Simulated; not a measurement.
Compare A (`CC(O)O[SiH3]`) with its isomer B (`CO[SiH2]CO`).

Gas-phase electronic energies from the program, PBE0-D4/def2-TZVP geometries. CCSD(T)/CBS adds triple-zeta CCSD(T) − MP2 to the extrapolated MP2 energy (def2 sets, frozen cores). Functionals use def2-TZVPP. B3LYP here is the variant with VWN-RPA as its local correlation; programs differ in this. One conformer a species, not always the lowest.

(1) Which is lower in electronic energy at CCSD(T)/CBS, and by how much? (Estimate.)

(2) Give E(B) − E(A) in kJ/mol with B3LYP, PBE0-D4, CCSD(T)/def2-TZVPP, CCSD/def2-TZVPP, B2PLYP, ωB97M-V, HF/def2-TZVPP. (An estimate is asked.)

Largest T1 diagnostic: 0.011.

Results:

(1) The calculation gave: A, by 39.8 kJ/mol.

(2) The calculation gave: B3LYP 35.3, PBE0-D4 37.8, CCSD(T)/def2-TZVPP 41.9, CCSD/def2-TZVPP 41.8, B2PLYP 38.4, ωB97M-V 38.6, HF/def2-TZVPP 46.5. None reverses the order clearly.

In def2-TZVPP, CCSD(T) changes the Hartree–Fock value by −4.6 kJ/mol (the triples alone add +0.1 kJ/mol) and MP2 changes it by −3.7 kJ/mol. From PBE to PBE0 (25 % exact exchange), in def2-TZVPP and without D4, E(B) − E(A) moves by +3.7 kJ/mol.

Wall times of runs on species here (13 atoms): PBE0-D4/def2-TZVPP single point (2 runs), 2.7 to 3 s each; CCSD(T)/def2-TZVPP single point (2 runs), 3.2 to 3.7 min each. They ran on 4 threads of Arm Neoverse V2. The hosts were shared with other jobs. The program was a development build.
